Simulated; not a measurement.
Basis sets compared for Co2(CO)6(mu-HCCCl) (C8HClCo2O6). Total charge 0; singlet. Geometry PBE-D4/def2-SVP. The program on 2 threads of AMD EPYC 7R13 on a shared host and a share (18 GiB) of an NVIDIA H100 80GB HBM3; times are rough, and most runs start from earlier orbitals.

```xyz
18

Co    1.051    0.427    0.497
C     2.764    0.067    0.757
O     3.883   -0.177    0.918
C     0.504    0.692    2.193
O     0.156    0.838    3.285
C     1.171    2.073   -0.243
O     1.253    3.115   -0.737
Co   -1.100   -0.292   -0.486
C    -1.975   -1.510   -1.427
O    -2.535   -2.311   -2.045
C    -2.131   -0.206    0.990
O    -2.783   -0.173    1.943
C    -1.486    1.195   -1.440
O    -1.717    2.141   -2.063
C     0.724   -0.720   -1.057
H     1.221   -0.891   -2.019
C     0.408   -1.363    0.105
Cl    0.592   -2.904    0.829
```

Single mean-field runs in def2-TZVP are fitted with def2-universal-jkfit. The restricted singlet is unstable towards broken spin symmetry in Hartree–Fock (as tested in another run); at PBE-D4/def2-SVP, PBE0-D4/def2-SVP, PBE0-D4/def2-TZVP this wasn't settled.

Binding counts from free atoms (Co quartet, C triplet, O triplet, H doublet, Cl doublet) in the same basis, without a counterpoise term.

| level | functions | energy (Eh) | HOMO (eV) | LUMO (eV) | binding per atom (eV) | wall time |
| --- | --- | --- | --- | --- | --- | --- |
| PBE-D4/def2-SVP | 281 | -3980.2559 | -6.03 | -3.63 | 5.95 | 2.2 s |
| PBE0-D4/def2-SVP | 281 | -3980.1046 | -7.02 | -2.55 | 5.36 | 2.1 s |

(1) Estimate the rows for PBE-D4/def2-TZVP, PBE0-D4/def2-TZVP (with forces).

Results:

(1) 
```tsv
level	functions	energy (Eh)	HOMO (eV)	LUMO (eV)	binding per atom (eV)	wall time
PBE-D4/def2-TZVP	567	-3981.6741	-6.24	-3.84	5.78	2.6 s
PBE0-D4/def2-TZVP (with forces)	567	-3981.5147	-7.17	-2.69	5.26	3.1 s
```
